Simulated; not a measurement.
Results of a calculation; reference values are marked as such.
Problem. Spin polarisation of the 4f9 shell in the terbium ion Tb+. Start: [Xe] 4f(up 4.5, down 4.5) 6s(up 0.5, down 0.5); electrons of 4f are moved from spin down to spin up, other shells keep equal spins. Code: a radial shooting solver on a logarithmic mesh with Libxc functionals. Model: scalar-relativistic Kohn-Sham, PBEsol, spin-polarised, spherical densities, point nucleus. Estimate the energy gained and the exchange splitting at a moment of 5 Bohr magnetons.

Solution. At moment 5 the spin-polarisation energy is -4.447 eV and the 4f exchange splitting 3.545 eV, that is 0.709 eV per Bohr magneton; E = -I m^2/4 would give I = 0.711 eV.

Two timed runs behind this took 0.24 s of wall time each, on one thread (processor not recorded).
